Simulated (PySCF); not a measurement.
CaCl₂ (SMILES [Cl][Ca][Cl]), singlet, at a GFN2-xTB geometry (strongly bent here, whereas the free molecule is linear and so has no dipole moment).

Input for PySCF:
```python
from pyscf import gto, scf, dft

mol = gto.Mole()
mol.atom = '''
    Ca    0.20833325   -0.77248415   -0.00231624
    Cl    1.27221329    0.83465715   -1.36523888
    Cl   -1.51731124    0.07414773    1.36796387
'''
mol.basis = '3-21g'
mol.verbose = 4
mol.build()

mf = dft.RKS(mol)
mf.xc = 'm06l'
mf.kernel()
```

Q: What does this run give for the HOMO energy, number of basis functions, dipole moment, HOMO-LUMO gap, nuclear repulsion energy, Mulliken (on the basis functions themselves) charges in atom order?

A: 
| Item | Value |
|---|---|
| HOMO energy | -6.65 eV |
| number of basis functions | 43 |
| dipole moment | 10.31 D |
| HOMO-LUMO gap | 4.39 eV |
| nuclear repulsion energy | 190.8754 Eh |
| Mulliken (on the basis functions themselves) charges in atom order | Ca1 1.64, Cl2 -0.82, Cl3 -0.82 |
